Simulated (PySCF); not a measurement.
The bridging unit E of a benzo-fused heterole is swapped. Gas-phase values, no solvent. Strings in code marks are SMILES.

The four lowest singlet excitations (Tamm–Dancoff). The numbers are results of ωB97X-D3(BJ)/def2-TZVP // PBE0-D3(BJ)/def2-SVP (PySCF), not measurements. Excitations are Tamm–Dancoff values on a coarser integration grid. The basis has no diffuse functions, so Rydberg states are missing or too high.

```csv
state,energy (eV),wavelength (nm),oscillator strength
S1,5.19,239,0.001
S2,5.43,228,0.245
S3,6.65,186,0.127
S4,6.95,178,0.880
```

Question: Name which member gives these states.
(A) `O=S1(=O)C=Cc2ccccc21`
(B) `C1=Cc2ccccc2C1`
(C) `c1ccc2[se]ccc2c1`
(D) `[CH]1=Cc2cccc[c]2[GeH2]1`

Answer: B, `C1=Cc2ccccc2C1`
